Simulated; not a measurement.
Species: Cf I. Configuration: [Rn] 5f9 6d1 7s1 7p1 (not the ground configuration).

Calculated with a radial shooting solver on a logarithmic mesh with Libxc functionals: Dirac Kohn-Sham, PBE, spin-unpolarised, spherical densities, finite nucleus; open shells fill j = l - 1/2 first; Fermi nuclear charge, rms radius 5.84 fm (estimated from 0.836 A^(1/3) + 0.57 fm).

Energy parts (hartree):
part                       energy
total                 -33075.4122
kinetic                41982.0120
electron-nucleus      -86728.5599
Hartree                12210.1027
exchange-correlation    -538.9670

Orbitals (lengths in bohr, moments of r in powers of bohr):
[
 {"orbital": "1s1/2", "occ.": "2", "eigenvalue (hartree)": "-4965.278", "<1/r>": "137.7", "small-component weight": "1.48e-01"},
 {"orbital": "2s1/2", "occ.": "2", "eigenvalue (hartree)": "-950.4827", "<1/r>": "35.37", "small-component weight": "3.53e-02"},
 {"orbital": "2p1/2", "occ.": "2", "eigenvalue (hartree)": "-919.8618", "<1/r>": "35.41", "small-component weight": "3.55e-02"},
 {"orbital": "2p3/2", "occ.": "4", "eigenvalue (hartree)": "-726.3493", "<1/r>": "24.53", "small-component weight": "2.92e-02"},
 {"orbital": "3s1/2", "occ.": "2", "eigenvalue (hartree)": "-244.8387", "<1/r>": "12.77", "small-component weight": "1.22e-02"},
 {"orbital": "3p1/2", "occ.": "2", "eigenvalue (hartree)": "-230.5569", "<1/r>": "12.70", "small-component weight": "1.22e-02"},
 {"orbital": "3p3/2", "occ.": "4", "eigenvalue (hartree)": "-185.2353", "<1/r>": "9.809", "small-component weight": "1.03e-02"},
 {"orbital": "3d3/2", "occ.": "4", "eigenvalue (hartree)": "-162.6261", "<1/r>": "9.713", "small-component weight": "1.02e-02"},
 {"orbital": "3d5/2", "occ.": "6", "eigenvalue (hartree)": "-153.7838", "<1/r>": "9.171", "small-component weight": "9.79e-03"},
 {"orbital": "4s1/2", "occ.": "2", "eigenvalue (hartree)": "-64.74596", "<1/r>": "5.481", "small-component weight": "4.55e-03"},
 {"orbital": "4p1/2", "occ.": "2", "eigenvalue (hartree)": "-58.12176", "<1/r>": "5.376", "small-component weight": "4.45e-03"},
 {"orbital": "4p3/2", "occ.": "4", "eigenvalue (hartree)": "-45.93305", "<1/r>": "4.387", "small-component weight": "3.73e-03"},
 {"orbital": "4d3/2", "occ.": "4", "eigenvalue (hartree)": "-35.42130", "<1/r>": "4.213", "small-component weight": "3.52e-03"},
 {"orbital": "4d5/2", "occ.": "6", "eigenvalue (hartree)": "-33.23339", "<1/r>": "4.022", "small-component weight": "3.35e-03"},
 {"orbital": "4f5/2", "occ.": "6", "eigenvalue (hartree)": "-19.38638", "<1/r>": "3.778", "small-component weight": "3.01e-03"},
 {"orbital": "4f7/2", "occ.": "8", "eigenvalue (hartree)": "-18.78676", "<1/r>": "3.707", "small-component weight": "2.94e-03"},
 {"orbital": "5s1/2", "occ.": "2", "eigenvalue (hartree)": "-14.88809", "<1/r>": "2.477", "small-component weight": "1.55e-03"},
 {"orbital": "5p1/2", "occ.": "2", "eigenvalue (hartree)": "-12.18306", "<1/r>": "2.367", "small-component weight": "1.45e-03"},
 {"orbital": "5p3/2", "occ.": "4", "eigenvalue (hartree)": "-9.08521", "<1/r>": "1.991", "small-component weight": "1.19e-03"},
 {"orbital": "5d3/2", "occ.": "4", "eigenvalue (hartree)": "-5.11104", "<1/r>": "1.773", "small-component weight": "9.76e-04"},
 {"orbital": "5d5/2", "occ.": "6", "eigenvalue (hartree)": "-4.64936", "<1/r>": "1.697", "small-component weight": "9.17e-04"},
 {"orbital": "6s1/2", "occ.": "2", "eigenvalue (hartree)": "-2.21616", "<1/r>": "1.039", "small-component weight": "3.81e-04"},
 {"orbital": "6p1/2", "occ.": "2", "eigenvalue (hartree)": "-1.40855", "<1/r>": "0.9231", "small-component weight": "3.06e-04"},
 {"orbital": "6p3/2", "occ.": "4", "eigenvalue (hartree)": "-0.91336", "<1/r>": "0.7583", "small-component weight": "2.17e-04"},
 {"orbital": "5f5/2", "occ.": "6", "eigenvalue (hartree)": "-0.35965", "<1/r>": "1.182", "small-component weight": "4.79e-04"},
 {"orbital": "5f7/2", "occ.": "3", "eigenvalue (hartree)": "-0.29702", "<1/r>": "1.146", "small-component weight": "4.55e-04"},
 {"orbital": "7s1/2", "occ.": "1", "eigenvalue (hartree)": "-0.19357", "<1/r>": "0.3409", "small-component weight": "4.28e-05"},
 {"orbital": "6d3/2", "occ.": "1", "eigenvalue (hartree)": "-0.10714", "<1/r>": "0.4479", "small-component weight": "7.30e-05"},
 {"orbital": "6d5/2", "occ.": "0", "eigenvalue (hartree)": "-0.08390", "<1/r>": "0.4094", "small-component weight": "6.04e-05"},
 {"orbital": "7p1/2", "occ.": "1", "eigenvalue (hartree)": "-0.07848", "<1/r>": "0.2534", "small-component weight": "2.21e-05"},
 {"orbital": "7p3/2", "occ.": "0", "eigenvalue (hartree)": "-0.05053", "<1/r>": "0.2077", "small-component weight": "1.49e-05"}
]

The highest occupied level is 7p1/2 at -2.135 eV. The configuration is held as typed, so some empty levels lie below it. The electron density at the nucleus is 1.028e+07 e/bohr^3.

Run time: the calculation behind this took 0.25 s (wall time) on one thread (processor not recorded).
